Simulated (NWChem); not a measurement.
|  | SMILES | formula | geometry optimised at |
|---|---|---|---|
| A | F[Si](F)(F)Br | SiBrF3 | B3LYP/6-31G* (spherical d) |
| B | C[S][Mg][SH] | CH4MgS2 | PBE0/def2-SVP |
| C | C[S][Cd][NH2] | CH5CdNS | PBE0/def2-SVP |
| D | C[S][Be][SH] | CH4BeS2 | PBE0/def2-SVP |

Q: Rank by vertical ionisation energy (ΔSCF), lowest first, as NWChem gives it at CAM-B3LYP/def2-SVP; def2 core potentials past Kr. Flexible species stand in one conformer each, which need not be the lowest.

A: C (8.57 eV), B (8.82 eV), D (9.42 eV), A (12.29 eV)
